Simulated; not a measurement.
`C[Si](C)(N)F` → `CF` + `C[Si]N`  (silylene formation by 1,1-elimination)

Program: an electronic-structure code. Geometries: PBE0-D4/def2-TZVP. ΔE: electronic, gas phase. CBS: MP2 limit from def2 TZ/QZ plus the TZ coupled-cluster correction, frozen cores. This one scheme is used for every species. DFT in def2-TZVPP. One conformer a species, not always the lowest.

Problem. Is it downhill or uphill in electronic energy at CCSD(T)/CBS, and by how much? (Best estimate.)

Solution. Computed: Uphill: ΔE = +4.42 eV.

Problem. What do these levels give: PBE0-D4, ωB97M-V, LC-ωPBE, MP2/def2-SVP, CCSD/def2-SVP, HF/CBS(def2)? (Best estimate.)

Solution. The program gave: PBE0-D4 4.38, ωB97M-V 4.34, LC-ωPBE 4.52, MP2/def2-SVP 4.25, CCSD/def2-SVP 3.98, HF/CBS(def2) 4.28 eV.

Largest T1 diagnostic among the species: 0.013.

In def2-TZVPP, CCSD(T) changes the Hartree–Fock value by +0.06 eV (the triples alone add −0.00 eV) and MP2 changes it by +0.30 eV. At CCSD(T), def2-SVP lies −0.45 eV from the extrapolated value and def2-TZVPP −0.09 eV. From PBE to PBE0 (25 % exact exchange), in def2-TZVPP and without D4, ΔE moves by +0.22 eV.

Wall-clock times of runs on species here (5 to 13 atoms): CCSD(T)/def2-SVP single point (3 runs), 0.25 to 4.4 s each; PBE0-D4/def2-TZVP vibrational analysis (3 runs), 7.5 s to 2.5 min each. They ran on 2 to 4 threads of Intel Xeon at 2.8 GHz (where recorded). Some hosts were shared, so the times are rough. The program was a development build.
